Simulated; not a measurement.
Cost against result

Saddle point of C$_{2}$H$_{7}$BO, singlet (C₂H₇BO ([CH3][BH][O][CH3]) → C₂H₅BO ([CH3][B]1[CH2][O]1) + H₂; bonds formed: B1–C4, H2–H5; bonds broken: B1–H2, C4–H5), PBE0-D4/def2-TZVP structure:

B1  (-0.281, 0.123, -0.275)
H2  (-0.244, 0.202, -1.597)
O3  (-0.763, 1.354, 0.255)
C4  (0.629, 1.291, 0.349)
H5  (0.606, 0.435, -1.168)
C6  (-0.495, -1.352, 0.220)
H7  (1.163, 2.084, -0.176)
H8  (1.039, 1.035, 1.325)
H9  (0.212, -2.050, -0.235)
H10  (-1.502, -1.715, -0.003)
H11  (-0.364, -1.408, 1.304)
(Å)

Barriers are electronic and count from the start structure reached by relaxing down the imaginary mode.

Program: an electronic-structure code. Basis: as named in each row. Cores are frozen in the correlated methods. B3LYP uses VWN-RPA correlation. Extrapolation: Hartree–Fock as exp(−7.88 √X), correlation as X^−2.97.

Times are rough, for one single point on 4 threads of a shared host (Intel Xeon).

The estimate by CCSD(T) at an estimated basis limit (MP2 extrapolated from triple and quadruple zeta, plus CCSD(T) − MP2 in triple zeta) is 2.835 eV.

```
      method       basis  time (s)  barrier (eV)  method less estimate
          HF      STO-3G   under 1         5.354                 2.519
       SPW92    def2-SVP   under 1         2.133                -0.702
      PBE-D4      STO-3G         1         3.813                 0.978
    B3LYP-D4       6-31G         1         3.468                 0.633
      PBE-D4    def2-SVP         1         2.347                -0.488
     PBE0-D4    def2-SVP         2         2.570                -0.265
       SPW92  def2-TZVPP         3         2.149                -0.686
      PBE-D4  def2-TZVPP         4         2.355                -0.480
     BLYP-D4  def2-TZVPP         4         2.701                -0.134
     PBE0-D4  def2-TZVPP         4         2.566                -0.269
    BHLYP-D4  def2-TZVPP         4         3.135                 0.300
    B3LYP-D4  def2-TZVPP         5         2.846                 0.011
     wB97M-V    def2-SVP         5         2.760                -0.075
   r2SCAN-D4  def2-TZVPP         6         2.543                -0.292
CAM-B3LYP-D4  def2-TZVPP         6         2.918                 0.083
     CCSD(T)    def2-SVP         6         2.943                 0.108
  r2SCAN0-D4  def2-TZVPP         6         2.690                -0.145
      B97M-V  def2-TZVPP        10         2.631                -0.204
    PBE-QIDH  def2-TZVPP        10         2.729                -0.106
     wB97X-V  def2-TZVPP        11         2.814                -0.021
      B2PLYP  def2-TZVPP        11         2.870                 0.035
  RPA on PBE  def2-TZVPP        11         2.837                 0.003
     wB97M-V  def2-TZVPP        12         2.776                -0.059
         MP2  def2-QZVPP        36         2.715                -0.120
     CCSD(T)  def2-TZVPP        88         2.840                 0.005
```

All methods are single points on the PBE0-D4 structures.

T1 diagnostic: at most 0.015.

Labels in which every atom is bracketed show which atoms are joined, not bond orders.
